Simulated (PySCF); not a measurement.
PySCF input file for 1,1-dichlorobuta-1,3-diene (C₄H₄Cl₂), SMILES C=CC=C(Cl)Cl, PBE/def2-TZVP. Geometry: B3LYP-D3(BJ)/def2-SVP. Other conformers were not sampled.

```python
import numpy as np
from pyscf import gto, scf, dft, lo
from pyscf.data import radii
from pyscf.prop.polarizability import rks as pol

mol = gto.M(
    atom='''
    C    -0.46425830   -3.25929498    0.00000000
    C     0.11395207   -2.04604086    0.00000000
    C    -0.63547637   -0.80329473    0.00000000
    C    -0.10728923    0.43583103    0.00000000
    Cl    1.60054222    0.75371979    0.00000000
    Cl   -1.10058585    1.85873637    0.00000000
    H    -1.55250118   -3.37482010    0.00000000
    H     0.13430939   -4.17291194    0.00000000
    H     1.20462910   -1.96319369    0.00000000
    H    -1.72726472   -0.86403169    0.00000000
    ''',
    basis='def2-TZVP',
    charge=0,
    spin=0,
    symmetry=True,
    max_memory=1600,
    verbose=4,
)
mf = dft.RKS(mol, xc='pbe').density_fit(auxbasis='def2-universal-jkfit')
mf.grids.level = 3
mf.conv_tol = 1e-10
mf.max_cycle = 100
mf.kernel()
mf.analyze()

# [left out here: the lines that compute and print the populations, bond orders, multipoles, ESP charges and polarizability]
```

It prints:

```
[...]
MO #183 (A' #124), energy= 3.29793926233671 occ= 0
MO #184 (A" #60), energy= 3.31707779410176 occ= 0
MO #185 (A' #125), energy= 3.36791284621049 occ= 0
MO #186 (A' #126), energy= 3.43120304387602 occ= 0
MO #187 (A' #127), energy= 3.48777992023236 occ= 0
MO #188 (A" #61), energy= 3.49906973797955 occ= 0
MO #189 (A" #62), energy= 3.53853934304037 occ= 0
MO #190 (A' #128), energy= 3.54456382641159 occ= 0
MO #191 (A' #129), energy= 3.59766565267922 occ= 0
MO #192 (A' #130), energy= 3.71462761614053 occ= 0
MO #193 (A" #63), energy= 3.71819474457254 occ= 0
MO #194 (A' #131), energy= 3.80034652712236 occ= 0
MO #195 (A' #132), energy= 3.89034195484892 occ= 0
MO #196 (A' #133), energy= 3.97207544970844 occ= 0
MO #197 (A' #134), energy= 4.02996446802025 occ= 0
MO #198 (A' #135), energy= 4.06396029357395 occ= 0
MO #199 (A" #64), energy= 4.19862595037486 occ= 0
MO #200 (A' #136), energy= 4.23985651366018 occ= 0
MO #201 (A" #65), energy= 4.24438576672535 occ= 0
MO #202 (A" #66), energy= 4.32545056143392 occ= 0
MO #203 (A' #137), energy= 4.37609966612878 occ= 0
MO #204 (A' #138), energy= 4.43725344761078 occ= 0
MO #205 (A' #139), energy= 4.59407877982076 occ= 0
MO #206 (A' #140), energy= 4.6180694569086 occ= 0
MO #207 (A' #141), energy= 4.71725551731008 occ= 0
MO #208 (A' #142), energy= 4.76826974941743 occ= 0
MO #209 (A' #143), energy= 4.94532259269754 occ= 0
MO #210 (A' #144), energy= 5.05756487790655 occ= 0
MO #211 (A" #67), energy= 10.5204018825546 occ= 0
MO #212 (A" #68), energy= 10.5218200783601 occ= 0
MO #213 (A' #145), energy= 10.5603585712271 occ= 0
MO #214 (A' #146), energy= 10.6059368564559 occ= 0
MO #215 (A' #147), energy= 11.0196288037005 occ= 0
MO #216 (A' #148), energy= 11.1652768613744 occ= 0
MO #217 (A' #149), energy= 21.7100248801411 occ= 0
MO #218 (A' #150), energy= 21.9232994770156 occ= 0
MO #219 (A' #151), energy= 22.3101973536748 occ= 0
MO #220 (A' #152), energy= 22.4674487216558 occ= 0
MO #221 (A' #153), energy= 25.2194028215131 occ= 0
MO #222 (A' #154), energy= 25.5580982701996 occ= 0
 ** Mulliken pop on meta-lowdin orthogonal AOs  **
 ** Mulliken pop  **
pop of  0 C 1s            1.99985
pop of  0 C 2s            1.03191
pop of  0 C 3s            0.00374
pop of  0 C 4s            0.00049
pop of  0 C 5s            0.00005
pop of  0 C 2px           1.10836
pop of  0 C 2py           1.08310
pop of  0 C 2pz           1.00290
pop of  0 C 3px           0.00426
pop of  0 C 3py           0.00497
pop of  0 C 3pz           0.00412
pop of  0 C 4px           0.00034
pop of  0 C 4py           0.00089
pop of  0 C 4pz           0.00057
pop of  0 C 3dxy          0.00140
pop of  0 C 3dyz          0.00036
pop of  0 C 3dz^2         0.00200
pop of  0 C 3dxz          0.00009
pop of  0 C 3dx2-y2       0.00128
pop of  0 C 4dxy          0.00031
pop of  0 C 4dyz          0.00008
pop of  0 C 4dz^2         0.00004
pop of  0 C 4dxz          0.00003
pop of  0 C 4dx2-y2       0.00032
pop of  0 C 4f-3          0.00014
pop of  0 C 4f-2          0.00001
pop of  0 C 4f-1          0.00046
pop of  0 C 4f+0          0.00022
pop of  0 C 4f+1          0.00043
pop of  0 C 4f+2          0.00000
pop of  0 C 4f+3          0.00102
pop of  1 C 1s            1.99985
pop of  1 C 2s            0.98015
pop of  1 C 3s            0.00408
pop of  1 C 4s            0.00038
pop of  1 C 5s            0.00007
pop of  1 C 2px           1.09007
pop of  1 C 2py           1.01949
pop of  1 C 2pz           0.98774
pop of  1 C 3px           0.00405
pop of  1 C 3py           0.00514
pop of  1 C 3pz           0.00105
pop of  1 C 4px           0.00055
pop of  1 C 4py           0.00103
pop of  1 C 4pz           0.00021
pop of  1 C 3dxy          0.00148
pop of  1 C 3dyz          0.00106
pop of  1 C 3dz^2         0.00201
pop of  1 C 3dxz          0.00023
pop of  1 C 3dx2-y2       0.00073
pop of  1 C 4dxy          0.00031
pop of  1 C 4dyz          0.00002
pop of  1 C 4dz^2         0.00006
pop of  1 C 4dxz          0.00002
pop of  1 C 4dx2-y2       0.00066
pop of  1 C 4f-3          0.00018
pop of  1 C 4f-2          0.00005
pop of  1 C 4f-1          0.00049
pop of  1 C 4f+0          0.00028
pop of  1 C 4f+1          0.00050
pop of  1 C 4f+2          0.00001
pop of  1 C 4f+3          0.00102
pop of  2 C 1s            1.99985
pop of  2 C 2s            0.98464
pop of  2 C 3s            0.00422
pop of  2 C 4s            0.00058
pop of  2 C 5s            0.00009
pop of  2 C 2px           1.09096
pop of  2 C 2py           1.01263
pop of  2 C 2pz           1.02180
pop of  2 C 3px           0.00431
pop of  2 C 3py           0.00525
pop of  2 C 3pz           0.00165
pop of  2 C 4px           0.00061
pop of  2 C 4py           0.00145
pop of  2 C 4pz           0.00002
pop of  2 C 3dxy          0.00161
pop of  2 C 3dyz          0.00113
pop of  2 C 3dz^2         0.00218
pop of  2 C 3dxz          0.00027
pop of  2 C 3dx2-y2       0.00090
pop of  2 C 4dxy          0.00036
pop of  2 C 4dyz          0.00006
pop of  2 C 4dz^2         0.00013
pop of  2 C 4dxz          0.00008
pop of  2 C 4dx2-y2       0.00066
pop of  2 C 4f-3          0.00022
pop of  2 C 4f-2          0.00007
pop of  2 C 4f-1          0.00051
pop of  2 C 4f+0          0.00035
pop of  2 C 4f+1          0.00054
pop of  2 C 4f+2          0.00004
pop of  2 C 4f+3          0.00102
pop of  3 C 1s            1.99987
pop of  3 C 2s            1.01839
pop of  3 C 3s            0.00556
pop of  3 C 4s            0.00103
pop of  3 C 5s            0.00007
pop of  3 C 2px           0.85915
pop of  3 C 2py           0.97751
pop of  3 C 2pz           1.12236
pop of  3 C 3px           0.00606
pop of  3 C 3py           0.00568
pop of  3 C 3pz           0.00128
pop of  3 C 4px           0.00098
pop of  3 C 4py           0.00161
pop of  3 C 4pz           0.00031
pop of  3 C 3dxy          0.00308
pop of  3 C 3dyz          0.00205
pop of  3 C 3dz^2         0.00324
pop of  3 C 3dxz          0.00254
pop of  3 C 3dx2-y2       0.00315
pop of  3 C 4dxy          0.00029
pop of  3 C 4dyz          0.00012
pop of  3 C 4dz^2         0.00017
pop of  3 C 4dxz          0.00005
pop of  3 C 4dx2-y2       0.00024
pop of  3 C 4f-3          0.00041
pop of  3 C 4f-2          0.00005
pop of  3 C 4f-1          0.00094
pop of  3 C 4f+0          0.00093
pop of  3 C 4f+1          0.00089
pop of  3 C 4f+2          0.00004
pop of  3 C 4f+3          0.00135
pop of  4 Cl 1s           1.99999
pop of  4 Cl 2s           1.99963
pop of  4 Cl 3s           1.86798
pop of  4 Cl 4s           0.00322
pop of  4 Cl 5s           0.00022
pop of  4 Cl 2px          1.99986
pop of  4 Cl 2py          1.99990
pop of  4 Cl 2pz          1.99990
pop of  4 Cl 3px          1.25816
pop of  4 Cl 3py          1.93121
pop of  4 Cl 3pz          1.91482
pop of  4 Cl 4px          0.00541
pop of  4 Cl 4py          0.00227
pop of  4 Cl 4pz          0.00167
pop of  4 Cl 5px          0.00043
pop of  4 Cl 5py          0.00015
pop of  4 Cl 5pz          0.00014
pop of  4 Cl 6px          0.00006
pop of  4 Cl 6py          0.00015
pop of  4 Cl 6pz          0.00006
pop of  4 Cl 3dxy         0.00308
pop of  4 Cl 3dyz         0.00067
pop of  4 Cl 3dz^2        0.00250
pop of  4 Cl 3dxz         0.00553
pop of  4 Cl 3dx2-y2      0.00630
pop of  4 Cl 4dxy         0.00042
pop of  4 Cl 4dyz         0.00002
pop of  4 Cl 4dz^2        0.00001
pop of  4 Cl 4dxz         0.00009
pop of  4 Cl 4dx2-y2      0.00013
pop of  4 Cl 4f-3         0.00027
pop of  4 Cl 4f-2         0.00005
pop of  4 Cl 4f-1         0.00003
pop of  4 Cl 4f+0         0.00011
pop of  4 Cl 4f+1         0.00023
pop of  4 Cl 4f+2         0.00015
pop of  4 Cl 4f+3         0.00034
pop of  5 Cl 1s           1.99999
pop of  5 Cl 2s           1.99963
pop of  5 Cl 3s           1.86795
pop of  5 Cl 4s           0.00336
pop of  5 Cl 5s           0.00022
pop of  5 Cl 2px          1.99988
pop of  5 Cl 2py          1.99987
pop of  5 Cl 2pz          1.99990
pop of  5 Cl 3px          1.70928
pop of  5 Cl 3py          1.47776
pop of  5 Cl 3pz          1.91308
pop of  5 Cl 4px          0.00361
pop of  5 Cl 4py          0.00436
pop of  5 Cl 4pz          0.00154
pop of  5 Cl 5px          0.00024
pop of  5 Cl 5py          0.00033
pop of  5 Cl 5pz          0.00015
pop of  5 Cl 6px          0.00012
pop of  5 Cl 6py          0.00010
pop of  5 Cl 6pz          0.00005
pop of  5 Cl 3dxy         0.00649
pop of  5 Cl 3dyz         0.00488
pop of  5 Cl 3dz^2        0.00245
pop of  5 Cl 3dxz         0.00159
pop of  5 Cl 3dx2-y2      0.00291
pop of  5 Cl 4dxy         0.00012
pop of  5 Cl 4dyz         0.00006
pop of  5 Cl 4dz^2        0.00001
pop of  5 Cl 4dxz         0.00006
pop of  5 Cl 4dx2-y2      0.00044
pop of  5 Cl 4f-3         0.00024
pop of  5 Cl 4f-2         0.00015
pop of  5 Cl 4f-1         0.00017
pop of  5 Cl 4f+0         0.00011
pop of  5 Cl 4f+1         0.00009
pop of  5 Cl 4f+2         0.00005
pop of  5 Cl 4f+3         0.00040
pop of  6 H 1s            0.87049
pop of  6 H 2s            0.00465
pop of  6 H 3s            0.00259
pop of  6 H 2px           0.00069
pop of  6 H 2py           0.00004
pop of  6 H 2pz           0.00026
pop of  7 H 1s            0.86067
pop of  7 H 2s            0.00491
pop of  7 H 3s            0.00268
pop of  7 H 2px           0.00023
pop of  7 H 2py           0.00049
pop of  7 H 2pz           0.00028
pop of  8 H 1s            0.86319
pop of  8 H 2s            0.00504
pop of  8 H 3s            0.00279
pop of  8 H 2px           0.00071
pop of  8 H 2py           0.00013
pop of  8 H 2pz           0.00016
pop of  9 H 1s            0.84976
pop of  9 H 2s            0.00519
pop of  9 H 3s            0.00291
pop of  9 H 2px           0.00070
pop of  9 H 2py           0.00013
pop of  9 H 2pz           0.00022
 [note: PySCF takes these on meta-Lowdin orbitals]
 ** Mulliken atomic charges  **
charge of    0C =     -0.25370
charge of    1C =     -0.10301
charge of    2C =     -0.13821
charge of    3C =     -0.01941
charge of    4Cl =     -0.00515
charge of    5Cl =     -0.00162
charge of    6H =      0.12129
charge of    7H =      0.13074
charge of    8H =      0.12798
charge of    9H =      0.14110
Dipole moment(X, Y, Z, Debye): -0.38281, -1.19626,  0.00000
Mulliken charges [-0.2648 -0.0572 -0.1489  0.099  -0.0475 -0.054   0.1159  0.1255  0.111
  0.121 ] spin [0. 0. 0. 0. 0. 0. 0. 0. 0. 0.]
lowdin charges [-0.1882 -0.2004 -0.2103 -0.7703  0.4073  0.404   0.1254  0.1269  0.1458
  0.1598] spin [0. 0. 0. 0. 0. 0. 0. 0. 0. 0.]
meta_lowdin charges [-0.2537 -0.103  -0.1382 -0.0194 -0.0051 -0.0016  0.1213  0.1307  0.128
  0.1411] spin [0. 0. 0. 0. 0. 0. 0. 0. 0. 0.]
IAO charges [-0.3083 -0.1366 -0.1726 -0.0618  0.0185  0.0214  0.1497  0.1602  0.1575
  0.1719] spin [0. 0. 0. 0. 0. 0. 0. 0. 0. 0.]
bond order C1-C2: Mayer 1.821, Wiberg (Lowdin) 2.073
bond order C1-C3: Mayer 0.038, Wiberg (Lowdin) 0.261
bond order C2-C3: Mayer 1.127, Wiberg (Lowdin) 1.338
bond order C1-C4: Mayer 0.112, Wiberg (Lowdin) 0.101
bond order C2-C4: Mayer 0.015, Wiberg (Lowdin) 0.239
bond order C3-C4: Mayer 1.721, Wiberg (Lowdin) 1.933
bond order C3-Cl5: Mayer 0.017, Wiberg (Lowdin) 0.212
bond order C4-Cl5: Mayer 1.184, Wiberg (Lowdin) 1.724
bond order C3-Cl6: Mayer 0.073, Wiberg (Lowdin) 0.221
bond order C4-Cl6: Mayer 1.120, Wiberg (Lowdin) 1.733
bond order Cl5-Cl6: Mayer 0.046, Wiberg (Lowdin) 0.126
bond order C1-H7: Mayer 0.954, Wiberg (Lowdin) 0.888
bond order C2-H7: Mayer 0.002, Wiberg (Lowdin) 0.113
bond order C1-H8: Mayer 0.949, Wiberg (Lowdin) 0.893
bond order C2-H8: Mayer 0.013, Wiberg (Lowdin) 0.117
bond order C1-H9: Mayer 0.008, Wiberg (Lowdin) 0.110
bond order C2-H9: Mayer 0.932, Wiberg (Lowdin) 0.814
bond order C3-H10: Mayer 0.929, Wiberg (Lowdin) 0.797
bond order C4-H10: Mayer 0.002, Wiberg (Lowdin) 0.120
dipole / D [-0.3828 -1.1963  0.    ] traceless quadrupole (Buckingham) / D A [[ 2.7744  0.3004  0.    ]
 [ 0.3004  2.6492  0.    ]
 [ 0.      0.     -5.4236]]
ESP charges [-0.534   0.0057 -0.0021 -0.1617  0.0185  0.0014  0.2098  0.2144  0.1185
  0.1294]
Isotropic polarizability 82.8649671793
Polarizability anisotropy 74.5690605799
 [note: both in bohr^3; this anisotropy is taken from the diagonal elements alone and leaves out the xy element, 5.76 bohr^3]
```

The calculation finished and met its thresholds.
